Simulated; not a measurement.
Results of a calculation; reference values are marked as such.
Question: These are the eigenvalues of the occupied orbitals of an atom or ion with whole-number occupations (hartree). Code: a radial shooting solver on a logarithmic mesh with Libxc functionals. Model: Dirac Kohn-Sham, LDA (Slater exchange, Perdew-Zunger correlation), spin-unpolarised, spherical densities, finite nucleus; Fermi nuclear charge, rms radius of each element as measured or else 0.836 A^(1/3) + 0.57 fm.

| orbital | eigenvalue |
|---|---|
| 1s1/2 | -4136.741 |
| 2s1/2 | -770.1032 |
| 2p1/2 | -743.2938 |
| 2p3/2 | -610.2136 |
| 3s1/2 | -194.1691 |
| 3p1/2 | -181.7847 |
| 3p3/2 | -151.2191 |
| 3d3/2 | -131.1675 |
| 3d5/2 | -124.9226 |
| 4s1/2 | -49.59680 |
| 4p1/2 | -44.00471 |
| 4p3/2 | -36.07254 |
| 4d3/2 | -27.04287 |
| 4d5/2 | -25.57871 |
| 4f5/2 | -13.70902 |
| 4f7/2 | -13.33158 |
| 5s1/2 | -11.49176 |
| 5p1/2 | -9.33227 |
| 5p3/2 | -7.47719 |
| 5d3/2 | -4.30697 |
| 5d5/2 | -4.03505 |
| 6s1/2 | -2.45104 |
| 6p1/2 | -1.83341 |
| 6p3/2 | -1.52796 |
| 5f5/2 | -0.86215 |

Which element is it, and in what charge state? The configuration may be excited. Open shells, if any, fill j = l - 1/2 first.

Answer: Z = 91, protactinium, charge +3: Pa3+ in [Hg] 5f3 6p5. The list shows which subshells hold electrons but not how many an open one holds; the 1s level, -4136.7 hartree, gives Z - s = 91.0 by -(Z - s)^2/2, which with screening and relativity narrows Z to a few neighbours, and the depths of the outer levels then fix element, charge and occupations together.

Cost: the calculation behind this took 0.26 s on one thread (processor not recorded).
